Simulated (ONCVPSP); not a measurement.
# tin (Sn): ONCV pseudisation with LDA (Perdew-Zunger), scalar-relativistic reference atom.

Input for ONCVPSP 4.0.1:

```
# ATOM AND REFERENCE CONFIGURATION
# atsym  z   nc   nv     iexc    psfile
  Sn 50.00    6    5        3      upf
#
#   n    l    f
    1    0    2.00
    2    0    2.00
    2    1    6.00
    3    0    2.00
    3    1    6.00
    3    2   10.00
    4    0    2.00
    4    1    6.00
    4    2   10.00
    5    0    1.75
    5    1    2.25
#
# PSEUDOPOTENTIAL AND OPTIMIZATION
# lmax
    2
#
#   l,   rc,      ep,       ncon, nbas, qcut
    0    1.40    0.00    4    8    7.70
    1    1.50    0.00    4    7    8.00
    2    1.35    0.00    3    7   13.80
#
# LOCAL POTENTIAL
# lloc, lpopt,  rc(5),   dvloc0
    4    3    1.00    1.00
#
# VANDERBILT-KLEINMAN-BYLANDER PROJECTORs
# l, nproj, debl
    0    2    2.20
    1    2    2.30
    2    2    3.00
#
# MODEL CORE CHARGE
# icmod, fcfact, rcfact
    0    0.00    0.00
#
# LOG DERIVATIVE ANALYSIS
# epsh1, epsh2, depsh
   -6.00    5.00    0.04
#
# OUTPUT GRID
# rlmax, drl
    6.00    0.01
#
# TEST CONFIGURATIONS
# ncnf
    4
# nvcnf
#   n    l    f
    5
    4    0    2.00
    4    1    6.00
    4    2   10.00
    5    0    2.00
    5    1    2.00
#
    5
    4    0    2.00
    4    1    6.00
    4    2   10.00
    5    0    2.00
    5    1    1.00
#
    5
    4    0    2.00
    4    1    6.00
    4    2   10.00
    5    0    2.00
    5    1    0.00
#
    5
    4    0    2.00
    4    1    6.00
    4    2   10.00
    5    0    0.00
    5    1    0.00
#
```

Command:

```bash
oncvpsp.x < Sn.dat > Sn.out
```

Output (shortened: citation, most of the input echo, consistency checks and plot data are left out):

```
ONCVPSP  (Optimized Norm-Conservinng Vanderbilt PSeudopotential)
scalar-relativistic version 4.0.1

#   n    l    f        energy (Ha)
    1    0    2.00    -1.0650161E+03
    2    0    2.00    -1.6082519E+02
    2    1    6.00    -1.4446268E+02
    3    0    2.00    -3.1027130E+01
    3    1    6.00    -2.5679719E+01
    3    2   10.00    -1.7422439E+01
    4    0    2.00    -4.9260585E+00
    4    1    6.00    -3.3055292E+00
    4    2   10.00    -9.6556057E-01
    5    0    1.75    -4.0579305E-01
    5    1    2.25    -1.4819662E-01

Reference configufation results
  iterations    25
  all-electron total energy (Ha)   -6.17180211D+03

Begin loop to  construct optimized pseudo wave functions
and semi-local pseudopoentials for all angular momenta

Calculating optimized projector #   1

 for l=   0

    Fraction of norm inside rc  0.966806
    Optimizing pswf for qcut=   7.71 a_B^-1,  ecut=  29.73 Ha
    Residual kinetic energy error=  7.30D-05 Ha

    Energy error per electron        Cutoff
         Ha          eV             Ha
         0.01000     0.27211       17.07
         0.00100     0.02721       23.85
         0.00010     0.00272       29.38
         0.00001     0.00027       86.11

Calculating optimized projector #   2

 for l=   0

    Fraction of norm inside rc  0.088991
    Optimizing pswf for qcut=   7.71 a_B^-1,  ecut=  29.73 Ha
    Residual kinetic energy error=  1.23D-04 Ha

    Energy error per electron        Cutoff
         Ha          eV             Ha
         0.01000     0.27211       14.10
         0.00100     0.02721       24.07
         0.00010     0.00272       30.98
         0.00001     0.00027      100.79

Calculating optimized projector #   1

 for l=   1

    Fraction of norm inside rc  0.957952
    Optimizing pswf for qcut=   8.01 a_B^-1,  ecut=  32.09 Ha
    Residual kinetic energy error=  5.89D-06 Ha

    Energy error per electron        Cutoff
         Ha          eV             Ha
         0.01000     0.27211       19.41
         0.00100     0.02721       24.21
         0.00010     0.00272       28.07
         0.00001     0.00027       31.33

Calculating optimized projector #   2

 for l=   1

    Fraction of norm inside rc  0.045735
    Optimizing pswf for qcut=   8.01 a_B^-1,  ecut=  32.09 Ha
    Residual kinetic energy error=  2.52D-06 Ha

    Energy error per electron        Cutoff
         Ha          eV             Ha
         0.01000     0.27211       14.23
         0.00100     0.02721       19.54
         0.00010     0.00272       23.88
         0.00001     0.00027       27.49

   Wellstate for l =  2  n =  6
     eigenvalue =   2.0344
     asymptotic potential =   2.5344
     half-point radius =  3.4695

Calculating optimized projector #   1

 for l=   2

    Fraction of norm inside rc  0.753255
    Optimizing pswf for qcut=  13.79 a_B^-1,  ecut=  95.03 Ha
    Residual kinetic energy error=  2.52D-09 Ha

    Energy error per electron        Cutoff
         Ha          eV             Ha
         0.01000     0.27211       35.15
         0.00100     0.02721       44.55
         0.00010     0.00272       52.38
         0.00001     0.00027       58.81

Calculating optimized projector #   2

 for l=   2

    Fraction of norm inside rc  0.060875
    Optimizing pswf for qcut=  13.79 a_B^-1,  ecut=  95.03 Ha
    Residual kinetic energy error=  8.03D-10 Ha

    Energy error per electron        Cutoff
         Ha          eV             Ha
         0.01000     0.27211       30.89
         0.00100     0.02721       41.82
         0.00010     0.00272       51.60
         0.00001     0.00027       60.32

Construct Vanderbilt / Kleinmman-Bylander projectors

B matrix Hermiticity error, ll=   0
   1   2    8.3989E-04

  Orthonormal projector coefficients  1.1460E+01  2.6474E+00

B matrix Hermiticity error, ll=   1
   1   2    3.8054E-04

  Orthonormal projector coefficients  5.5368E+00  1.1065E+00

B matrix Hermiticity error, ll=   2
   1   2   -4.1223E-04

  Orthonormal projector coefficients -5.3284E-01  1.7041E-01

Pseudoatom total energy -214.782143

Diagnostic tests using Vanderbilt-Kleinman-Bylander pseudopotentials
  1 or more projectors used as specified by nproj input data

   l    rcore       rmatch      e in        delta e   norm test  slope test

   0   1.4015216   1.4440749  -4.9260585   0.0000077   1.0002821   1.0002586
   0   1.4015216   1.4440749  -0.4057931   0.0000093   1.0000563   1.0000436

   1   1.5058287   1.5515489  -3.3055292   0.0000054   1.0002342   1.0002294
   1   1.5058287   1.5515489  -0.1481966   0.0000073   1.0000585   1.0000457

   2   1.3521097   1.3931627  -0.9655606   0.0000090   1.0001654   1.0002030
   2   1.3521097   1.3931627   2.0344394   0.0001400   1.0003901   1.0003901

 Testing for bound ghosts
   n   l    E NL Schr. Eq   E Basis Diag.   E Cutoff

   1   0       -4.926051       -4.926051    134.89
   2   0       -0.405784       -0.357163    134.89

   2   1       -3.305524       -3.305522     99.11
   3   1       -0.148189       -0.054745     99.11

   3   2       -0.965552       -0.964863    141.44

 Testing for highly-localized positive-energy ghosts
       l    <radius>/rc     E Basis Diag.   E Cutoff

Test configuration 0

   n   l     f        eae           eps        diff
   1   0  2.0000-1065.01612055
   2   0  2.0000 -160.82518768
   2   1  6.0000 -144.46268284
   3   0  2.0000  -31.02712980
   3   1  6.0000  -25.67971855
   3   2 10.0000  -17.42243888
   4   0  2.0000   -4.92605852   -4.92605083    7.69D-06
   4   1  6.0000   -3.30552923   -3.30552386    5.36D-06
   4   2 10.0000   -0.96556057   -0.96555156    9.01D-06
   5   0  1.7500   -0.40579305   -0.40578376    9.30D-06
   5   1  2.2500   -0.14819662   -0.14818937    7.25D-06

    Total energies and differences
      AE_ref= -6.17180211D+03  AE_tst= -6.17180211D+03  dif=  0.00D+00
      PS_ref= -2.14782143D+02  PS_tst= -2.14782143D+02  dif=  0.00D+00
      PSP excitation error=  0.00D+00

Test configuration 1

   n   l     f        eae           eps        diff
   1   0  2.0000-1065.00154682
   2   0  2.0000 -160.81088965
   2   1  6.0000 -144.44841026
   3   0  2.0000  -31.01265476
   3   1  6.0000  -25.66525251
   3   2 10.0000  -17.40800043
   4   0  2.0000   -4.91160050   -4.91141204    1.88D-04
   4   1  6.0000   -3.29112840   -3.29105466    7.37D-05
   4   2 10.0000   -0.95169812   -0.95169527    2.85D-06
   5   0  2.0000   -0.39742356   -0.39740458    1.90D-05
   5   1  2.0000   -0.14234293   -0.14233577    7.15D-06

    Total energies and differences
      AE_ref= -6.17180211D+03  AE_tst= -6.17186619D+03  dif= -6.41D-02
      PS_ref= -2.14782143D+02  PS_tst= -2.14846228D+02  dif= -6.41D-02
      PSP excitation error=  4.07D-06

Test configuration 2

   n   l     f        eae           eps        diff
   1   0  2.0000-1065.30012263
   2   0  2.0000 -161.10787197
   2   1  6.0000 -144.74559262
   3   0  2.0000  -31.30932327
   3   1  6.0000  -25.96193751
   3   2 10.0000  -17.70462335
   4   0  2.0000   -5.20780284   -5.20769762    1.05D-04
   4   1  6.0000   -3.58728267   -3.58723417    4.85D-05
   4   2 10.0000   -1.24677023   -1.24676991    3.24D-07
   5   0  2.0000   -0.66743984   -0.66741799    2.19D-05
   5   1  1.0000   -0.38680311   -0.38678923    1.39D-05

    Total energies and differences
      AE_ref= -6.17180211D+03  AE_tst= -6.17160534D+03  dif=  1.97D-01
      PS_ref= -2.14782143D+02  PS_tst= -2.14585323D+02  dif=  1.97D-01
      PSP excitation error= -4.79D-05

Test configuration 3

   n   l     f        eae           eps        diff
   1   0  2.0000-1065.65591334
   2   0  2.0000 -161.46037615
   2   1  6.0000 -145.09848910
   3   0  2.0000  -31.66106627
   3   1  6.0000  -26.31371056
   3   2 10.0000  -18.05628971
   4   0  2.0000   -5.55807645   -5.55825656   -1.80D-04
   4   1  6.0000   -3.93732744   -3.93737533   -4.79D-05
   4   2 10.0000   -1.59437832   -1.59438136   -3.03D-06
   5   0  2.0000   -0.97511442   -0.97510456    9.87D-06

    Total energies and differences
      AE_ref= -6.17180211D+03  AE_tst= -6.17108114D+03  dif=  7.21D-01
      PS_ref= -2.14782143D+02  PS_tst= -2.14061014D+02  dif=  7.21D-01
      PSP excitation error= -1.60D-04

Test configuration 4

psatom: WARNING lschvkbb convergence error n,l,iter=   3   1   5
ea(ii),et,emin,emax -1.752276E-01 -1.927504E-01 -1.927504E-01 -1.927504E-01
run_config: WARNING for fully non-local PS atom, stg. 1
 WARNING no output for configuration 5
```

The run took about 4.5 s on one core of a shared server CPU.
